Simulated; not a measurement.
`C=N[SiH](N)Cl` + `OC([SiH3])N[SiH3]` → `C=N[SiH]([SiH3])Cl` + `NC(O)N[SiH3]`  (redistribution)

Calculated with an electronic-structure code (gas phase, PBE0-D4/def2-TZVP geometries, no zero-point term in ΔE). CCSD(T)/CBS is the MP2 limit (def2-TZVPP, def2-QZVPP) plus CCSD(T) − MP2 in def2-TZVPP, frozen cores. Functionals use def2-TZVPP. B3LYP here is the variant with VWN-RPA as its local correlation; programs differ in this. One conformer a species, not always the lowest.

```tsv
level	ΔE (kJ/mol)
PBE-D4	57.9
r2SCAN-D4	68.9
B3LYP-D4	74.4
B2PLYP	76.5
r2SCAN	68.5
CCSD(T)/def2-TZVPP	72.3
MP2/def2-QZVPP	85.3
SCS-MP2/def2-QZVPP	83.7
```

What does CCSD(T)/CBS give? (Best estimate.)

Computed: +76.7 kJ/mol. The listed levels differ from it by -18.8, -7.8, -2.3, -0.2, -8.2, -4.4, 8.6, 7.0 kJ/mol.

Largest T1 diagnostic among the species: 0.013.

From PBE to PBE0 (25 % exact exchange), in def2-TZVPP and without D4, ΔE moves by +4.4 kJ/mol.

CCSD(T)/CBS has its own doubt, a few kJ/mol and more with outer-core shells, so smaller differences from it don't rank the levels.

Wall-clock times of runs on species here (10 to 14 atoms): PBE-D4/def2-TZVPP single point (4 runs), 2.3 to 3.8 s each; CCSD(T)/def2-TZVPP single point (4 runs), 2.1 to 16 min each. They ran on 4 threads of Arm Neoverse V1 or Arm Neoverse V2. The hosts were shared, so the times are rough. The program was a development build.
